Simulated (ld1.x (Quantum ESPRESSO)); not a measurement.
**Ge: PAW pseudisation with PBE, fully relativistic reference atom.**

| Item | Value |
| --- | --- |
| Element | germanium (Ge) |
| Generator | ld1.x (Quantum ESPRESSO) 7.5 |
| Type | PAW |
| Functional | PBE |
| Relativity | fully relativistic |
| Frozen core | [Ar] |
| Valence charge | 14 |
| Reference configuration | 3d10 4s1 4p3 |
| Partial waves | 4s (bound): rcut 1.20, rcutus 1.35 bohr; 4s channel at 0.35 Ry: rcut 1.20, rcutus 1.35 bohr; 4p (bound): rcut 1.60, rcutus 2.10 bohr; 4p channel at 0.4 Ry: rcut 1.60, rcutus 2.10 bohr; 3d (bound): rcut 0.90, rcutus 0.95 bohr; 3d channel at -1.95 Ry: rcut 0.90, rcutus 0.95 bohr |
| Local potential | all-electron potential smoothed inside 1.80 bohr (lloc = -1) |
| Core correction | a·sin(br)/r model core inside 0.80 bohr |
| Augmentation charge | PSQ, radius 0.65 bohr |

Open shells are filled in proportion to 2j + 1 (rel_dist='average').

(1) Does this generation succeed?

Answers

(1) No. ld1.x (Quantum ESPRESSO) 7.5 stopped with "run_pseudo: Errors in PS-KS equation": the pseudo-atom solver did not find the valence states with the expected number of nodes, which is the usual sign of a ghost state. Before that it printed "Warning: n=1, l=0 expected 0 nodes, found 1".

Time and hardware: the calculation behind this lasted 1.6 s of wall time on one thread (processor not recorded).
